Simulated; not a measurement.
Reaction (formal exchange of groups at the Al–Zn bond): `[OH][Al]([F])[ZnH]` + `FCCCS` → `[OH][Al]([F])[CH2]CF` + `S[CH2][ZnH]`

Program: an electronic-structure code. Geometries: PBE0-D4/def2-TZVP. ΔE: electronic, gas phase. CCSD(T)/CBS is the MP2 limit (def2-TZVPP, def2-QZVPP) plus CCSD(T) − MP2 in def2-TZVPP, frozen cores. DFT in def2-TZVPP. B3LYP here is the variant with VWN-RPA as its local correlation; programs differ in this. Scalar relativity is left out up to krypton. One conformer a species, not always the lowest.

`[OH][Al]([F])[ZnH]`:

Cartesian coordinates in Å:
```
O 0.013 1.201 -1.345
Al -0.492 -0.009 -0.274
F -2.022 -0.621 -0.471
Zn 1.030 -0.812 1.511
H -0.521 1.557 -2.055
H 1.992 -1.316 2.634
```

`FCCCS`:

Cartesian coordinates in Å:
```
F -1.823 0.907 0.868
C -0.440 1.006 0.932
C 0.181 -0.329 0.615
C -0.121 -0.826 -0.789
S 0.561 0.199 -2.120
H -0.130 1.767 0.211
H -0.179 1.333 1.942
H 1.263 -0.249 0.763
H -0.185 -1.068 1.338
H 0.220 -1.853 -0.921
H -1.199 -0.821 -0.963
H 1.855 -0.066 -1.876
```

`[OH][Al]([F])[CH2]CF`:

```xyz
11

O    -0.534   -0.133    2.218
Al   -0.817    0.816    0.855
F    -1.776    2.154    0.963
C    -0.011    0.332   -0.844
C     0.867   -0.888   -0.808
F     1.388   -1.153   -2.070
H    -0.890    0.029    3.090
H    -0.821    0.187   -1.570
H     0.562    1.195   -1.205
H     1.718   -0.759   -0.133
H     0.315   -1.780   -0.497
```

`S[CH2][ZnH]`:

```xyz
7

S     0.448   -0.247   -1.669
C     0.392   -0.626    0.112
Zn   -0.923    0.550    0.942
H     0.630    1.081   -1.594
H     1.397   -0.616    0.537
H     0.032   -1.657    0.158
H    -1.977    1.514    1.513
```

Is it downhill or uphill in electronic energy at CCSD(T)/CBS, and by how much? (Estimate.)

Computed: Uphill: ΔE = +4.7 kcal/mol.

What do these levels give: PBE0-D4, B3LYP-D4, B2PLYP, PBE0, B3LYP, r2SCAN0, MP2/def2-SVP, CCSD(T)/def2-SVP, HF/def2-TZVPP, SCS-MP2/def2-TZVPP, CCSD/def2-TZVPP, MP2/def2-QZVPP? (Best estimate.)

The calculation gave: PBE0-D4 6.2, B3LYP-D4 5.2, B2PLYP 4.4, PBE0 6.0, B3LYP 5.1, r2SCAN0 4.4, MP2/def2-SVP 6.4, CCSD(T)/def2-SVP 8.8, HF/def2-TZVPP 9.2, SCS-MP2/def2-TZVPP 4.1, CCSD/def2-TZVPP 5.6, MP2/def2-QZVPP 2.3 kcal/mol.

Largest T1 diagnostic among the species: 0.015.

Leaving LDA and LC-ωPBE aside and taking each functional with its dispersion term where it has one, the values, not all of them listed here, spread over 3.4 kcal/mol, from r2SCAN-D4 to BHLYP-D4. At CCSD(T), def2-SVP lies +4.1 kcal/mol from the extrapolated value and def2-TZVPP +0.3 kcal/mol.

Wall times of runs on species here (6 to 12 atoms): LC-wPBE/def2-TZVPP single point (4 runs), 2.8 to 11 s each on 2 to 4 threads; BHLYP-D4/def2-TZVPP single point (4 runs), 3.2 to 12 s each on 2 to 4 threads; r2SCAN-D4/def2-TZVPP single point (4 runs), 3 to 7 s each on 2 to 4 threads; CCSD(T)/def2-SVP single point (2 runs), 6 to 22 s each on 4 threads; PBE0-D4/def2-TZVP relaxation (4 runs), 15 to 62 s each on 2 to 4 threads; CCSD(T)/def2-TZVPP single point (2 runs), 1.7 to 5 min each on 4 threads. They ran on Arm Neoverse V1 or Intel Xeon Platinum 8488C (where recorded). Some hosts were shared, so the times are rough. The program was a development build.
